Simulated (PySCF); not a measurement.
**Excitation energy of At by level of theory**

At [Xe] 4f14 5d10 6s2 6p5 (2P) → At [Xe] 4f14 5d10 6s1 6p6 (2S), as a difference of total energies. Computed with PySCF 2.14 in ANO-RCC-VTZP, with scalar relativity by spin-free X2C-1e. Correlated levels: valence and next inner shell: [Kr] 4d10 4f14 frozen. The calculations carry no spin-orbit coupling.

```csv
method,excitation energy (eV)
UHF,14.708
MP2 (valence and next inner shell),12.600
SCS-MP2 (valence and next inner shell),12.443
CCSD (valence and next inner shell),12.260
CCSD(T) (valence and next inner shell),11.180
```

**Question.** How much does correlation contribute at CCSD(T) (valence and next inner shell)?

**Answer.** 11.180 − (14.708) = -3.528 eV, measured against UHF.

A first-order spin-orbit estimate (lowest level to lowest level, LS coupling) adds 0.841 eV.

The upper state lies above the first ionisation limit, where it may autoionise and the basis confines it.

The coupled-cluster amplitudes are large for the upper state (T1 above 0.03 or a double amplitude above 0.15), so a single reference is strained.
